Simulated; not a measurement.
PBE against PBE0 for [W(O)F4]+, multiplicity 2. Each level is taken at its own relaxed geometries (where no basis is named, def2-TZVP with def2 ECPs; DFT functionals carry a dispersion term only where D3 is named).

The structure compared is the lowest at PBE0 among those that both levels reach and that pass the checks made (modes over 15 cm⁻¹, clear bonding, no singlet with degenerate open orbitals and, where defined, T1 under 0.022 for singlets or 0.03 for open shells and <S²> within 0.1 of the pure value). Its geometry at PBE0:

```xyz
6

W     -0.0256     0.0226    -0.1058
O      0.3971    -0.3491     1.6424
F     -1.5879     0.7941    -0.4936
F      0.7968     1.5668     0.3387
F      1.1292    -0.3912    -1.4026
F     -0.7097    -1.6430     0.0210
```
Charge +1, spin multiplicity 2.

| quantity | PBE | PBE0 | PBE − PBE0 |
|---|---|---|---|
| mean F–W bond (Å) | 1.823 | 1.795 | +0.028 |
| mean O–W bond (Å) | 1.835 | 1.837 | -0.002 |
| highest mode (cm⁻¹) | 779 | 824 | -45 |
| harmonic zero-point energy (kcal/mol) | 7.21 | 7.76 | -0.55 |

The ab initio and DFT runs are unrestricted. Only some starts were tried; other isomers or loose complexes may lie lower. Modes are matched by rank, not by symmetry. 

PBE0 is itself an approximate functional, so these are differences between two approximations. Differences are taken before rounding.
Like structures have the same bonds, angles within 12° and torsions within 30°; open shells and d-metal species must also agree within 0.045 Å and 12 % in the top mode, and such a diatomic may not be both longer by over 0.015 Å and stiffer by over 3 % at one level, to screen out the grossest mismatches of electronic state.
Spin–orbit coupling is left out, which matters for heavy atoms. The multiplicity was held at 2; other spin states were not compared, and one may lie lower.
Bonds are judged by distance (1.2 times the sum of covalent radii, 1.32 for bridging hydrogen, 1.5 where pieces are held stiffly; atoms across a flat four-ring of two O, N, S or halogen bridges, and doubly bridged s-block atoms, are not joined).
